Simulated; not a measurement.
The numbers below are computed, except where a source is named.
Yb11+, 59 electrons, occupied as [Kr] 4d9.5 4f11.5 5s2 (fractional occupations, a model configuration).

Code: a radial shooting solver on a logarithmic mesh with Libxc functionals. Model: Dirac Kohn-Sham, LDA (Slater exchange, Perdew-Wang correlation), spin-unpolarised, spherical densities, point nucleus; open shells fill j = l - 1/2 first.

Energy parts (eV):
total: -381677.34
kinetic: 424121.77
electron-nucleus: -935761.91
Hartree: 137532.77
exchange-correlation: -7569.98

Orbitals (lengths in bohr, moments of r in powers of bohr; <r^-3> diverges for s and p1/2; r(90%) holds 90 % of the orbital's charge):
| orbital | occ. | eigenvalue (eV) | r(90%) | <r^-3> |
|---|---|---|---|---|
| 1s1/2 | 2 | -61331.40 | 0.0357 | - |
| 2s1/2 | 2 | -10563.11 | 0.129 | - |
| 2p1/2 | 2 | -10088.43 | 0.114 | - |
| 2p3/2 | 4 | -9042.206 | 0.124 | 13460 |
| 3s1/2 | 2 | -2542.727 | 0.318 | - |
| 3p1/2 | 2 | -2332.915 | 0.310 | - |
| 3p3/2 | 4 | -2110.769 | 0.329 | 2974 |
| 3d3/2 | 4 | -1752.745 | 0.301 | 509.9 |
| 3d5/2 | 6 | -1704.136 | 0.307 | 441.8 |
| 4s1/2 | 2 | -665.4774 | 0.698 | - |
| 4p1/2 | 2 | -580.3495 | 0.717 | - |
| 4p3/2 | 4 | -529.2079 | 0.762 | 685.6 |
| 4d3/2 | 4 | -388.5506 | 0.815 | 102.4 |
| 4d5/2 | 5.5 | -379.0769 | 0.831 | 87.18 |
| 4f5/2 | 6 | -204.4278 | 1.01 | 15.80 |
| 4f7/2 | 5.5 | -202.7496 | 1.02 | 15.21 |
| 5s1/2 | 2 | -234.9952 | 1.49 | - |
| 5p1/2 | 0 | -206.4779 | 1.59 | - |
| 5p3/2 | 0 | -195.8048 | 1.67 | 145.8 |
| 6s1/2 | 0 | -120.3793 | 2.67 | - |

The highest occupied level is 4f7/2 at -202.75 eV. The configuration is held as typed, so some empty levels lie below it. The density falls to 0.001 e/bohr^3 at r = 2.16 bohr. Summed over all electrons, <r^2> = 14.60 bohr^2, which gives a Langevin (diamagnetic) susceptibility term of -11.6 x 10^-6 cm^3/mol.

Time and hardware: the calculation behind this took 0.21 s on one thread (processor not recorded).
